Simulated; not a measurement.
Calculated with an electronic-structure code (gas phase, PBE0-D4/def2-TZVP geometries, no zero-point term in ΔE). CCSD(T)/CBS adds triple-zeta CCSD(T) − MP2 to the extrapolated MP2 energy (def2 sets, frozen cores). For V outer-core shells are correlated without core-valence functions, which leaves a few kJ/mol of doubt a bond. Scalar relativity is left out up to krypton. Each species was taken in one conformer, which may not be the lowest.

Consider the substitution at a C–C bond: `Cc1ccc(S(C)(=O)=O)cc1` + `[O]=[V]([OH])([OH])[OH]` → `C[O][V](=[O])([OH])[OH]` + `CS(=O)(=O)c1ccccc1`.

| species | CCSD/CBS(def2) energy (Eh) |
| --- | --- |
| `Cc1ccc(S(C)(=O)=O)cc1` | -858.45667 |
| `[O]=[V]([OH])([OH])[OH]` | -1246.00906 |
| `C[O][V](=[O])([OH])[OH]` | -1285.24310 |
| `CS(=O)(=O)c1ccccc1` | -819.19944 |

Task: Work out ΔE.

Result: ΔE = (-1285.24310) + (-819.19944) − (-858.45667) − (-1246.00906) = 0.02319 Eh = +14.6 kcal/mol. CCSD(T)/CBS gives +14.5 kcal/mol.

Largest T1 diagnostic among the species: 0.032, so the coupled-cluster value is less sure than usual.

From r2SCAN to r2SCAN0 (25 % exact exchange), in def2-TZVPP and without D4, ΔE moves by +0.8 kcal/mol. The D4 term adds +0.9 kcal/mol with B3LYP and +0.5 kcal/mol with PBE0; it sums over pairs of atoms, weighted by their polarisabilities, and B3LYP, whose exchange is more repulsive, gets the larger term. Leaving LDA and LC-ωPBE aside and taking each functional with its dispersion term where it has one, the values, not all of them listed here, spread over 2.5 kcal/mol, from BLYP-D4 to PBE0-D4. LDA lies +1.6 kcal/mol from PBE without D4.

B3LYP here is the variant with VWN-RPA as its local correlation; programs differ in this.

Wall-clock times of runs on species here (8 to 21 atoms): BLYP-D4/def2-TZVPP single point (4 runs), 2 to 8 s each on 3 to 4 threads, plus one NVIDIA H100 GPU for 3 of the runs; PBE0-D4/def2-TZVP vibrational analysis (2 runs), 86 to 99 s each on 3 to 4 threads, plus one NVIDIA H100 GPU for one of the runs. They ran on AMD EPYC 7R13 or Arm Neoverse V2 (where recorded). Some hosts and some GPUs were shared, and the program was a development build.
